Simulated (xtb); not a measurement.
xtb was given this input:
```
$ xtb mol.xyz --gfn 1 --chrg 1 --opt --json

# file mol.xyz
5

O      0.96806077    -0.29274694    -0.01801030
Si    -0.52671752     0.13783196     0.00849571
H      1.90715119    -0.08140312    -0.00537859
H     -0.91460201     1.53346203     0.09340103
H     -1.36299003    -1.03973089    -0.06287995
```

Task: Estimate the total energy at the end of the optimisation that GFN1-xTB (xtb 6.7.1) returns for this input.

Result: -7.7663 Eh

Task: Predict the HOMO-LUMO gap from GFN1-xTB.

Result: 5.48 eV
